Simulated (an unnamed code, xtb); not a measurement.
**Relative energy of two structures of C2H2AlN**

Structure a: `N=C=[CH][Al]`, a singlet. Structure b: a singlet given by its coordinates. Both are isolated molecules in the gas phase, relaxed with PBE0-D3(BJ)/def2-SVP.

a (Å):

```xyz
6

C    -0.8184   -1.3084    0.8204
C     0.4799   -1.1943    1.0030
Al    1.4541   -2.8139    1.5992
N    -1.9897   -1.5675    0.5794
H    -2.6886   -1.3956    1.3014
H     0.9619   -0.2343    0.7808
```

b (Å):

```xyz
6

C    -0.9825   -1.8143    0.4956
C     0.2080   -1.6368    1.1897
Al   -1.2653    0.0779    1.4977
N    -2.0758   -1.4545    0.1735
H     0.3827   -2.2916    2.0510
H     1.1008   -1.4132    0.5948
```

Close contacts (Å): C1–C2 1.39, C1–Al3 2.16, C1–N4 1.20, C2–Al3 2.28, Al3–N4 2.18, C2–H5 1.10, C2–H6 1.10.

Runs give these differences E(b) − E(a): GFN2-xTB −64.4 kJ/mol; HF/STO-3G −130.0 kJ/mol (at GFN2-xTB geometries); r2SCAN-D4/def2-SVP −58.6 kJ/mol (at GFN2-xTB geometries).

Question: Estimate E(b) − E(a) at the level CCSD(T)/def2-TZVPP.

Answer: Calculated at CCSD(T)/def2-TZVPP: E(b) − E(a) = −79.3 kJ/mol, so structure b lies lower.

Level by level:

| level | geometry | E(b) − E(a) (kJ/mol) | departure from the last row (kJ/mol) | job, with rough time for the two |
| --- | --- | --- | --- | --- |
| GFN2-xTB | GFN2-xTB | −64.4 | +14.9 | optimisation |
| HF/STO-3G | GFN2-xTB | −130.0 | −50.7 | single point, 0.2 s |
| r2SCAN-D4/def2-SVP | GFN2-xTB | −58.6 | +20.7 | single point, 2.1 s |
| PBE0-D3(BJ)/def2-SVP | PBE0-D3(BJ)/def2-SVP | −63.5 | +15.8 | optimisation, 23 s |
| HF/def2-TZVPP | PBE0-D3(BJ)/def2-SVP | −55.4 | +24.0 | part of the CCSD(T) run |
| MP2/def2-TZVPP | PBE0-D3(BJ)/def2-SVP | −91.7 | −12.4 | part of the CCSD(T) run |
| CCSD(T)/def2-TZVPP | PBE0-D3(BJ)/def2-SVP | −79.3 |  | single point, 38 s |

None of the levels shown reverses the order. The largest departure from CCSD(T)/def2-TZVPP is that of HF/STO-3G, 50.7 kJ/mol.

With harmonic frequencies from PBE0-D3(BJ)/def2-SVP (ideal gas, rigid rotor, one conformer each, 298.15 K, 1 atm): on the last row, ΔE + ΔZPE = −78.4, ΔH = −79.0, ΔG = −76.5 kJ/mol.

The correlated steps freeze 8 core orbitals. Mirror images aren't counted in ΔG. Run with the unnamed code, xtb 6.7.1; the last row on 2 threads of Arm Neoverse V1 on a shared host.
